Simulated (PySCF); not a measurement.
Members of one series of related molecules.

All values: CAM-B3LYP/def2-SVPD (PySCF) at GFN2-xTB geometries, gas phase, one conformer each. Core orbitals are frozen in the response; Δα² is half the sum of the squared differences of the principal polarisabilities.

**Question.** Rank by HOMO–LUMO gap, lowest first.
A. `C=C[SiH2]O`
B. `C=C[SiH2]C=O`
C. `C=C[SiH2]SC`
D. `C=C[SiH2]C(=O)O`
E. `C(N)(=O)[SiH2]C=C`
F. `C=C[SiH2]S`

**Answer.** B (7.91 eV), C (8.37 eV), E (8.66 eV), F (8.90 eV), D (9.45 eV), A (10.03 eV).

**Question.** Rank by dipole moment, lowest first.
A. `[CH2:1]=[CH:2][SiH2:3][NH2:4]` with C1–C2–Si3–N4 143°, C2–Si3–N4–H 174° and -49°
B. `[CH2:1]=[CH:2][SiH2:3][CH2:4][CH2:5][CH3:6]` with C1–C2–Si3–C4 127°, C2–Si3–C4–C5 179°, Si3–C4–C5–C6 179°
C. `[CH2:1]=[CH:2][SiH2:3][CH2:4][F:5]` with C1–C2–Si3–C4 133°, C2–Si3–C4–F5 60°
D. `[CH2:1]=[CH:2][SiH2:3][C:4](=[O:5])[OH:6]` with C1–C2–Si3–C4 175°, C2–Si3–C4–O5 10°, Si3–C4–O6–H -179°
E. `[CH2:1]=[CH:2][SiH2:3][C:4](=[CH2:5])[CH3:6]` with C1–C2–Si3–C4 -117°, C2–Si3–C4–C5 -121°
F. `[CH2:1]=[CH:2][SiH2:3][S:4][CH3:5]` with C1–C2–Si3–S4 109°, C2–Si3–S4–C5 -59°

**Answer.** B (0.51 D), E (0.66 D), A (0.97 D), D (1.42 D), C (1.75 D), F (2.07 D).

All values together:

| SMILES | formula | μ (D) | HOMO (eV) | LUMO (eV) | α (Å³) | Δα (Å³) | electrons | α per electron (Å³) |
| --- | --- | --- | --- | --- | --- | --- | --- | --- |
| C=C[SiH2]S | C2H6SSi | 2.03 | -8.58 | 0.32 | 10.84 | 4.25 | 48 | 0.226 |
| C=C[SiH2]CF | C3H7FSi | 1.75 | -9.34 | 0.61 | 9.63 | 3.58 | 48 | 0.201 |
| C=C[SiH2]CCC | C5H12Si | 0.51 | -9.05 | 0.90 | 13.22 | 5.58 | 56 | 0.236 |
| C=C[SiH2]N | C2H7NSi | 0.97 | -8.79 | 0.67 | 8.85 | 3.40 | 40 | 0.221 |
| C=C[SiH2]C(=O)O | C3H6O2Si | 1.42 | -9.38 | 0.06 | 10.47 | 5.17 | 54 | 0.194 |
| C=C[SiH2]C(N)=O | C3H7NOSi | 4.37 | -8.33 | 0.33 | 11.15 | 4.54 | 54 | 0.207 |
| C=C[SiH2]C=O | C3H6OSi | 3.05 | -8.36 | -0.46 | 9.92 | 4.40 | 46 | 0.216 |
| C=C[SiH2]C(=C)C | C5H10Si | 0.66 | -8.81 | 0.68 | 13.05 | 5.84 | 54 | 0.242 |
| C=C[SiH2]O | C2H6OSi | 1.61 | -9.36 | 0.66 | 8.06 | 2.97 | 40 | 0.202 |
| C=C[SiH2]SC | C3H8SSi | 2.07 | -8.01 | 0.36 | 12.56 | 3.49 | 56 | 0.224 |

Conformers: `[CH2:1]=[CH:2][SiH2:3][SH:4]` with C1–C2–Si3–S4 127°, C2–Si3–S4–H -45°; `[CH2:1]=[CH:2][SiH2:3][CH2:4][F:5]` with C1–C2–Si3–C4 133°, C2–Si3–C4–F5 60°; `[CH2:1]=[CH:2][SiH2:3][CH2:4][CH2:5][CH3:6]` with C1–C2–Si3–C4 127°, C2–Si3–C4–C5 179°, Si3–C4–C5–C6 179°; `[CH2:1]=[CH:2][SiH2:3][NH2:4]` with C1–C2–Si3–N4 143°, C2–Si3–N4–H 174° and -49°; `[CH2:1]=[CH:2][SiH2:3][C:4](=[O:5])[OH:6]` with C1–C2–Si3–C4 175°, C2–Si3–C4–O5 10°, Si3–C4–O6–H -179°; `[CH2:1]=[CH:2][SiH2:3][C:4]([NH2:5])=[O:6]` with C1–C2–Si3–C4 -109°, C2–Si3–C4–N5 22°, Si3–C4–N5–H -2° and 179°; `[CH2:1]=[CH:2][SiH2:3][CH:4]=[O:5]` with C1–C2–Si3–C4 117°, C2–Si3–C4–O5 112°; `[CH2:1]=[CH:2][SiH2:3][C:4](=[CH2:5])[CH3:6]` with C1–C2–Si3–C4 -117°, C2–Si3–C4–C5 -121°; `[CH2:1]=[CH:2][SiH2:3][OH:4]` with C1–C2–Si3–O4 5°, C2–Si3–O4–H 53°; `[CH2:1]=[CH:2][SiH2:3][S:4][CH3:5]` with C1–C2–Si3–S4 109°, C2–Si3–S4–C5 -59°.

**Question.** How closely does the mean polarisability follow the number of electrons in this set?

**Answer.** The correlation coefficient is 0.89; α per electron runs from 0.194 to 0.242 Å³.

Timing: 10 timed runs behind this (TDDFT CAM-B3LYP/def2-SVPD; inputs of 10 to 18 atoms) took 9.3 to 65 s of wall time each (median 26 s), on one thread of Intel Xeon 6975P-C or Intel Xeon Platinum 8259CL. The hosts were shared with other jobs, which can slow a run.
